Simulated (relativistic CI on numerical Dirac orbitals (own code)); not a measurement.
# Fm³⁴⁺: computed level list

Calculated at this level of theory: Dirac-Coulomb-Breit CI, orbitals from a KLI potential per configuration, model QED (radiative potential, 1s self-energy scaled to tabulated hydrogen-like ionisation energies), unscaled Slater integrals (own radial code, finite nucleus).

Configurations in the expansion (outside the closed core [Kr] 4d10): 4f14 5s2 5p4, 4f14 5s 5p5, 4f14 5s2 5p3 5d, 4f14 5p6, 4f14 5s 5p4 5d, 4f14 5s2 5p3 5f, 4f14 5s2 5p3 5g, 4f14 5s 5p4 5f, 4f13 5s2 5p5, 4f14 5p5 5d, 4f14 5s 5p3 5d2, 4f14 5s2 5p3 6s, 4f14 5s2 5p2 5d 5f, 4f14 5s 5p4 5g, 4f14 5s2 5p3 6p, 4f14 5p5 5f, 4f14 5p5 6s, 4f13 5s2 5p4 5d, 4f14 5s 5p3 5d 6s, 4f14 5s2 5p2 5f 6s, 4f14 5s 5p4 6s, 4f14 5s2 5p3 6d, 4f14 5s2 5p2 5d2, 4f14 5s2 5p 5d3, 4f14 5s 5p2 5d3, 4f14 5s2 5p 5d2 5f, 4f14 5s2 5p 5d2 5g, 4f14 5s 5p2 5d2 5f, 4f14 5p4 5d2, 4f14 5p3 5d3, 4f14 5p3 5d2 5f, 4f14 5p3 5d2 5g, 4f14 5s2 5p2 6s2, 4f14 5s2 5p 5d 6s2, 4f14 5s 5p2 5d 6s2, 4f14 5s2 5p 5f 6s2, 4f14 5s2 5p 5g 6s2, 4f14 5s 5p2 5f 6s2. Double excitations out of closed p, d and f shells are left out; levels of such configurations are missing from the list, as are those of other unlisted configurations, and high levels can miss mixing partners. These lack a partner that the ground configuration has and come out too high: 4f13 5s2 5p4 5d, 4f14 5s2 5p3 6s, 4f14 5s 5p4 5g, 4f14 5s2 5p3 6p, 4f14 5s 5p4 6s.

The lowest level is 4f14 5s2 5p4 3P_2, with 68 % of that term; Hund's rules for 4f14 5s2 5p4 give 3P with J = 2, in agreement.

| No. | Configuration | Term | J | E (cm⁻¹) | % | Next component (%) | jj configuration (%) |
| --- | --- | --- | --- | --- | --- | --- | --- |
| 1 | 4f14 5s2 5p4 | 3P | 2 | 0 | 68 | 31 1D | 5p3/2^2 (99) |
| 2 | 4f14 5s2 5p4 | 1S | 0 | 54513 | 64 | 35 3P | 5p3/2^2 (99) |
| 3 | 4f14 5s2 5p4 | 3P | 1 | 959036 | 99 |  | 5p1/2 5p3/2^3 (99) |
| 4 | 4f14 5s2 5p4 | 1D | 2 | 984809 | 68 | 31 3P | 5p1/2 5p3/2^3 (99) |
| 5 | 5p3(2P°) 5d | 3D° | 2 | 1027622 | 32 | 30 3F° | 5p3/2 5d3/2 (98) |
| 6 | 5p3(2P°) 5d | 3P° | 0 | 1043694 | 62 | 26 5D° | 5p3/2 5d3/2 (99) |
| 7 | 5p3(2P°) 5d | 3D° | 1 | 1048673 | 32 | 28 3P° | 5p3/2 5d3/2 (98) |
| 8 | 5p3(2P°) 5d | 3F° | 3 | 1050687 | 28 | 20 3G° | 5p3/2 5d3/2 (97) |
| 9 | 5p3(2P°) 5d | 3F° | 4 | 1206936 | 50 | 26 5D° | 5p3/2 5d5/2 (99) |
| 10 | 5p3(2D°) 5d | 3D° | 2 | 1229846 | 33 | 29 3P° | 5p3/2 5d5/2 (96) |
| 11 | 5p3(2P°) 5d | 3D° | 3 | 1297001 | 42 | 20 1F° | 5p3/2 5d5/2 (95) |
| 12 | 5p3(4S°) 5d | 3D° | 1 | 1316887 | 36 | 29 3P° | 5p3/2 5d5/2 (97) |
| 13 | 4f14 5s 5p5 | 3P° | 2 | 1662085 | 91 | 3 4f14 5s2 5p3 5d 3D° | 5s 5p3/2^3 (91) |
| 14 | 4f14 5s 5p5 | 1P° | 1 | 1738034 | 52 | 36 3P° | 5s 5p3/2^3 (87) |
| 15 | 5p3(2D°) 5d | 3F° | 2 | 1959781 | 44 | 29 5D° | 5p1/2 5p3/2^2 5d3/2 (98) |
| 16 | 5p3(2D°) 5d | 3D° | 1 | 1959785 | 45 | 42 5D° | 5p1/2 5p3/2^2 5d3/2 (97) |
| 17 | 5p3(4S°) 5d | 5D° | 0 | 1963717 | 53 | 27 1S° | 5p1/2 5p3/2^2 5d3/2 (97) |
| 18 | 4f14 5s2 5p4 | 3P | 0 | 1965463 | 63 | 35 1S | 5p3/2^4 (98) |
| 19 | 5p3(2D°) 5d | 3G° | 3 | 1982151 | 32 | 31 3F° | 5p1/2 5p3/2^2 5d3/2 (96) |
| 20 | 5p3(2D°) 5d | 3G° | 4 | 2005822 | 50 | 36 1G° | 5p1/2 5p3/2^2 5d3/2 (99) |
| 21 | 5p3(2P°) 5d | 3F° | 2 | 2039944 | 65 | 23 1D° | 5p1/2 5p3/2^2 5d3/2 (96) |
| 22 | 5p2(1S) 5d2(3F) | 3F | 2 | 2084420 | 40 | 23 5G | 5p1/2^2 5d3/2^2 (98) |
| 23 | 5p3(2D°) 5d | 3D° | 3 | 2085158 | 44 | 22 1F° | 5p1/2 5p3/2^2 5d3/2 (93) |
| 24 | 5p3(2D°) 5d | 3P° | 2 | 2090598 | 35 | 28 3D° | 5p1/2 5p3/2^2 5d3/2 (93) |
| 25 | 5p3(2D°) 5d | 3S° | 1 | 2096582 | 36 | 32 3P° | 5p1/2 5p3/2^2 5d3/2 (90) |
| 26 | 5p3(2D°) 5d | 3D° | 3 | 2131924 | 52 | 22 5D° | 5p1/2 5p3/2^2 5d5/2 (96) |
| 27 | 5p3(4S°) 5d | 5D° | 4 | 2132244 | 53 | 21 3G° | 5p1/2 5p3/2^2 5d5/2 (99) |
| 28 | 5p2(1S) 5d2(3P) | 3P | 0 | 2140456 | 58 | 28 5D | 5p1/2^2 5d3/2^2 (97) |
| 29 | 5p3(2P°) 5d | 3D° | 1 | 2143125 | 44 | 34 1P° | 5p1/2 5p3/2^2 5d3/2 (90) |
| 30 | 5p3(2D°) 5d | 3F° | 4 | 2165582 | 70 | 27 1G° | 5p1/2 5p3/2^2 5d5/2 (99) |
| 31 | 5p3(2D°) 5d | 3G° | 5 | 2174279 | 99 |  | 5p1/2 5p3/2^2 5d5/2 (99) |
| 32 | 5p3(4S°) 5d | 3D° | 1 | 2177748 | 40 | 26 1P° | 5p1/2 5p3/2^2 5d5/2 (91) |
| 33 | 5p3(2D°) 5d | 1S° | 0 | 2181286 | 50 | 46 3P° | 5p1/2 5p3/2^2 5d5/2 (95) |
| 34 | 5p3(2P°) 5d | 3D° | 2 | 2223540 | 43 | 40 3P° | 5p1/2 5p3/2^2 5d5/2 (99) |
| 35 | 5p3(2P°) 5d | 1F° | 3 | 2241743 | 36 | 33 3F° | 5p1/2 5p3/2^2 5d5/2 (99) |
| 36 | 5p3(4S°) 5d | 3D° | 2 | 2270211 | 43 | 22 1D° | 5p1/2 5p3/2^2 5d5/2 (95) |
| 37 | 5p3(2D°) 5d | 3S° | 1 | 2277805 | 36 | 30 1P° | 5p1/2 5p3/2^2 5d5/2 (93) |
| 38 | 5p2(1S) 5d2(3F) | 3F | 3 | 2285877 | 31 | 22 5G | 5p1/2^2 5d3/2 5d5/2 (96) |
| 39 | 5p3(2D°) 5d | 1F° | 3 | 2301206 | 47 | 23 3D° | 5p1/2 5p3/2^2 5d5/2 (93) |
| 40 | 5p2(1S) 5d2(1G) | 1G | 4 | 2307882 | 23 | 21 3F | 5p1/2^2 5d3/2 5d5/2 (90) |
| 41 | 5p2(1S) 5d2(3P) | 3P | 2 | 2309423 | 22 | 18 3F | 5p1/2^2 5d3/2 5d5/2 (95) |
| 42 | 5p3(2D°) 5d | 3P° | 2 | 2311977 | 41 | 35 1D° | 5p1/2 5p3/2^2 5d5/2 (93) |
| 43 | 5p2(1S) 5d2(3P) | 3P | 1 | 2320969 | 36 | 33 5D | 5p1/2^2 5d3/2 5d5/2 (96) |
| 44 | 5p2(1S) 5d2(3F) | 3F | 4 | 2485319 | 26 | 12 5F | 5p1/2^2 5d5/2^2 (80) |
| 45 | 5p3(2D°) 5f | 3G | 3 | 2507152 | 29 | 28 3F | 5p3/2 5f5/2 (86) |
| 46 | 5p3(2P°) 5f | 3F | 2 | 2512517 | 18 | 13 4f14 5s2 5p2 5d2 3P | 5p1/2^2 5d5/2^2 (59) |
| 47 | 5p3(2P°) 5f | 3G | 4 | 2540027 | 24 | 21 3F | 5p3/2 5f5/2 (56) |
| 48 | 5p3(2P°) 5f | 3D | 1 | 2540174 | 52 | 24 5F | 5p3/2 5f5/2 (90) |
| 49 | 5p3(2P°) 5f | 3D | 2 | 2543489 | 21 | 16 5F | 5p3/2 5f5/2 (55) |
| 50 | 5p3(2P°) 5f | 3G | 5 | 2580619 | 48 | 25 5F | 5p3/2 5f7/2 (95) |
| 51 | 5p3(4S°) 5f | 3F | 3 | 2580740 | 30 | 29 3D | 5p3/2 5f7/2 (88) |
| 52 | 5p2(3P) 5d2(1S) | 3P | 0 | 2588813 | 59 | 21 1S | 5p1/2^2 5d5/2^2 (91) |
| 53 | 4f14 5s 5p5 | 3P° | 0 | 2634534 | 89 | 4 4f14 5s2 5p3 5d 3P° | 5s 5p1/2 5p3/2^4 (89) |
| 54 | 5s 5p4(3P)<4P> 5d | 5D | 2 | 2643147 | 31 | 20 3D | 5s 5p3/2^2 5d3/2 (82) |
| 55 | 5p3(4S°) 5f | 3F | 2 | 2648363 | 22 | 21 1D | 5p3/2 5f7/2 (73) |
| 56 | 5s 5p4(3P)<4P> 5d | 5P | 1 | 2654933 | 35 | 22 5D | 5s 5p3/2^2 5d3/2 (93) |
| 57 | 5p3(4S°) 5f | 3F | 4 | 2655214 | 25 | 22 1G | 5p3/2 5f7/2 (38) |
| 58 | 5s 5p4(3P)<4P> 5d | 5D | 3 | 2672173 | 37 | 18 3D | 5s 5p3/2^2 5d3/2 (78) |
| 59 | 4f14 5s 5p5 | 3P° | 1 | 2699690 | 54 | 37 1P° | 5s 5p1/2 5p3/2^4 (90) |
| 60 | 5s 5p4(3P)<4P> 5d | 3F | 4 | 2715240 | 28 | 21 5F | 5s 5p3/2^2 5d3/2 (74) |
| 61 | 5s 5p4(1S)<2S> 5d | 3D | 1 | 2735689 | 57 | 13 5P | 5s 5p3/2^2 5d3/2 (89) |
| 62 | 5s 5p4(3P)<2P> 5d | 3P | 0 | 2756668 | 68 | 20 5D | 5s 5p3/2^2 5d3/2 (77) |
| 63 | 5s 5p4(1S)<2S> 5d | 3D | 2 | 2781786 | 40 | 17 1D | 5s 5p3/2^2 5d3/2 (83) |
| 64 | 5s 5p4(3P)<2P> 5d | 3D | 2 | 2797414 | 29 | 22 3F | 5s 5p3/2^2 5d3/2 (84) |
| 65 | 5s 5p4(1S)<2S> 5d | 3D | 1 | 2798972 | 38 | 18 5F | 5s 5p3/2^2 5d3/2 (86) |
| 66 | 5s 5p4(1D)<2D> 5d | 3G | 3 | 2799224 | 29 | 25 3F | 5s 5p3/2^2 5d3/2 (84) |
| 67 | 5s 5p4(3P)<4P> 5d | 5F | 5 | 2819673 | 66 | 27 3G | 5s 5p3/2^2 5d5/2 (94) |
| 68 | 5s 5p4(3P)<4P> 5d | 3F | 4 | 2829269 | 46 | 37 5D | 5s 5p3/2^2 5d5/2 (90) |
| 69 | 5s 5p4(3P)<4P> 5d | 3P | 0 | 2892370 | 57 | 29 1S | 5s 5p3/2^2 5d5/2 (74) |
| 70 | 5s 5p4(3P)<4P> 5d | 3P | 1 | 2897058 | 43 | 16 3S | 5s 5p3/2^2 5d5/2 (93) |

Energies count from the lowest computed level; ° marks odd parity. Percentages are summed over parent terms; the parents shown are those of the largest component, closed shells are left out there, and <> holds an intermediate term. Filled j subshells are mostly left out of the jj labels.

The mean weight of the leading LS term, summed over parents, in these 70 levels is 46 %, and that of the leading jj configuration (from the same eigenvectors) 90 %, so jj coupling describes them better and the LS labels are nominal.

At this charge energies of transitions that change n are usually good to better than 1 %, and those within a shell (Δn = 0) to a few per cent.

LS names give the leading component of a level, which can be under half, so a name can repeat, a term be missing and a line seem to break the LS rules.

Cost: the run behind this took 21 s of wall time on one thread of Intel Xeon Platinum 8223CL (Skylake/Cascade Lake). The host was shared, so the time is rough.
